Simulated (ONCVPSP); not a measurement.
## Dy: ONCV pseudisation with PBE, non-relativistic reference atom.

* Element: dysprosium (Dy)
* Generator: ONCVPSP 4.0.1
* Type: optimised norm-conserving Vanderbilt (ONCV)
* Functional: PBE
* Relativity: non-relativistic
* Frozen core: [Kr] 4d10
* Valence charge: 20
* Reference configuration: 4f10 5s2 5p6 6s2
* Partial waves: 5s+6s: rc 1.85 bohr, ncon 4, nbas 7, qcut 7.8 1/bohr, 2 projectors; 5p: rc 2.30 bohr, ncon 4, nbas 8, qcut 6.6 1/bohr, 2 projectors, debl 2.3 Ha; d scattering state at 0.16 Ha: rc 2.00 bohr, ncon 3, nbas 7, qcut 5.5 1/bohr, 2 projectors, debl 2.8 Ha; 4f: rc 1.20 bohr, ncon 5, nbas 10, qcut 12.9 1/bohr, 2 projectors, debl 1.6 Ha
* Local potential: polynomial inside 1.15 bohr (lpopt 5, dvloc0 0 Ha)
* Core correction: Teter function, fcfact 3.75, rcfact 1.4

All-electron outer shells of the reference configuration (PBE, non-relativistic, ld1.x):

```csv
shell,level (eV),outermost node (bohr),outermost maximum (bohr)
5s,-42.01,0.67,1.25
5p,-24.46,0.70,1.36
4f,-6.99,–,0.53
6s,-3.49,1.70,3.75
```

Problem. Is a potential produced?

Solution. No. ONCVPSP 4.0.1 stopped with "ERROR pspot: first pseudo wave function has node, program will stop": the optimised pseudo-wave of the first projector has a node, so the radial equation cannot be inverted for a potential. It happened in the s channel.

Cost: the ONCVPSP run behind this lasted 0.19 s of wall time on one thread (processor not recorded).
